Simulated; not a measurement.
CH₇N₂OY, SMILES `C[O][Y]([NH2])[NH2]`. Charge 0, multiplicity 1. Y: def2 effective core potential.

```json
{"atom": "C1", "x (Å)": "1.707", "y (Å)": "1.666", "z (Å)": "-1.177"}
{"atom": "O2", "x (Å)": "0.816", "y (Å)": "0.798", "z (Å)": "-0.570"}
{"atom": "Y3", "x (Å)": "-0.483", "y (Å)": "-0.471", "z (Å)": "0.332"}
{"atom": "N4", "x (Å)": "-1.235", "y (Å)": "-0.055", "z (Å)": "2.311"}
{"atom": "N5", "x (Å)": "-1.139", "y (Å)": "-2.265", "z (Å)": "-0.671"}
{"atom": "H6", "x (Å)": "2.208", "y (Å)": "2.310", "z (Å)": "-0.441"}
{"atom": "H7", "x (Å)": "2.487", "y (Å)": "1.123", "z (Å)": "-1.727"}
{"atom": "H8", "x (Å)": "1.198", "y (Å)": "2.324", "z (Å)": "-1.895"}
{"atom": "H9", "x (Å)": "-1.885", "y (Å)": "-0.623", "z (Å)": "2.843"}
{"atom": "H10", "x (Å)": "-1.019", "y (Å)": "0.741", "z (Å)": "2.898"}
{"atom": "H11", "x (Å)": "-1.782", "y (Å)": "-2.960", "z (Å)": "-0.310"}
{"atom": "H12", "x (Å)": "-0.873", "y (Å)": "-2.586", "z (Å)": "-1.594"}
```

(1) List the harmonic frequencies (cm⁻¹, unscaled) at PBE0-D4/def2-TZVP. (Best estimate.)

Answers

(1) The calculation gave: 8i, 46, 72, 115, 127, 154, 292, 311, 375, 413, 479, 513, 522, 552, 564, 1181, 1182, 1209, 1478, 1491, 1493, 1553, 1557, 2979, 3033, 3036, 3529, 3530, 3613, 3613.

Wall times of runs on this molecule (12 atoms): PBE0-D4/def2-TZVP relaxation, 3.3 min; PBE0-D4/def2-TZVP vibrational analysis, 7 min. They ran on 4 threads of AMD EPYC. The hosts were shared, and the program was a development build.
